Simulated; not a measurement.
Values are calculated unless marked as measured or tabulated.
Th XXXVIII, configuration [Kr] 4d10 4f7. Code: a radial shooting solver on a logarithmic mesh with Libxc functionals. Model: non-relativistic Kohn-Sham, LDA (Slater exchange, Perdew-Wang correlation), spin-unpolarised, spherical densities, point nucleus; relativity is left out, which matters for an element this heavy.

Normalised radial functions P(r) = r R(r), r in bohr:

```
   r/bohr * 4s, o 4d, + 4f (the largest magnitude, 2.01, reaches the edge; | marks zero, & curves that meet)
 0.001021                             & *
 0.001463                             &  *
 0.002097                             &  *
  0.00303                             &    *
 0.004343                             &     *
 0.006225                             &      *
 0.008995                             &      *
  0.01289                             &     *
  0.01848                             +o*
   0.0267                         *   +  o
  0.03827                   *         |+    o
  0.05485                  *          | +        o
  0.07925                             *   +          o
   0.1136                             |         +   &
   0.1628                             | o          *   +
   0.2352            o      *         |                       +
   0.3372  *o                         |                       +
   0.4833           *o                |             +
   0.6983                        o*   |   +
    1.001                             &+
```

4s: eigenvalue -2238.2 eV, 3 radial nodes at r = 0.0214, 0.0800, 0.204 bohr, <r> = 0.360 bohr, 90 % of the charge inside 0.510 bohr. 4d: eigenvalue -1892.9 eV, 1 radial node at r = 0.170 bohr, <r> = 0.349 bohr, 90 % of the charge inside 0.509 bohr. 4f: eigenvalue -1594.3 eV, 0 radial nodes, <r> = 0.324 bohr, 90 % of the charge inside 0.487 bohr.

Timing: the calculation behind this took 0.09 s of wall time on one thread (processor not recorded).
